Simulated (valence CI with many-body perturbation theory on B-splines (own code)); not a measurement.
# Questions on Es⁸⁶⁺

Calculated by valence CI with perturbative core correlation (CI+MBPT): three valence electrons over a frozen Dirac-Fock core [Ne], a basis of 11 s, 11 p, 10 d, 8 f, 5 g, 2 h functions for each j, with the one-electron correlation potential Σ1 (screened to all orders), the two-electron term Σ2, the three-electron term Σ3, Breit, model QED; selected single and double excitations, second order for the rest, scaled by the run's own slope (own B-spline code, finite nucleus).

The last digits are not significant, and no measured levels were compared; by estimate large intervals hold to a few tenths of a per cent, small ones and those within an open d or f shell to about a per cent.

Levels are named by their leading jj configuration (3d3/2^4 stands for four electrons in 3d with j = 3/2), which in mixed levels can hold well under half, so a name can repeat and another be missing.

Rates and lifetimes use the calculated energies. Strong lines usually hold to 10 to 20 %, long lifetimes can be off by a factor of two.

**Question.** What is the ground level?

**Answer.** (3s^2 3p1/2) J=1/2, composition 100 % 3s²3p ²P°, g = 0.627.

**Question.** Where does the other parity begin?

**Answer.** At (3s 3p1/2^2) J=1/2, 276.4 eV.

**Question.** What is the ionisation energy?

**Answer.** 14027 eV; NIST lists 14030 ± 240 eV (theoretical).

**Question.** How well does LS coupling describe the low levels?

**Answer.** Among the lowest 20 levels the leading LS term, summed over configurations, holds 60 % on average. For single configurations the figures are 56 % in LS and 92 % in jj coupling. Terms mix most in the J = 3/2 level at 2162.2 eV, where the leading one holds 37 %.

**Question.** Name the longest-lived excited levels whose lifetime is computed, and their main decay.

**Answer.** (3s 3p3/2 3d5/2) J=9/2 at 3922.9 eV lives 57.9 ps, mostly by M1 to (3s 3p1/2 3d5/2) J=7/2.

Time and hardware: the calculation behind this needed 28 s (wall time) on one thread of AMD EPYC 9R45 (Zen 5). The host was shared with other jobs.
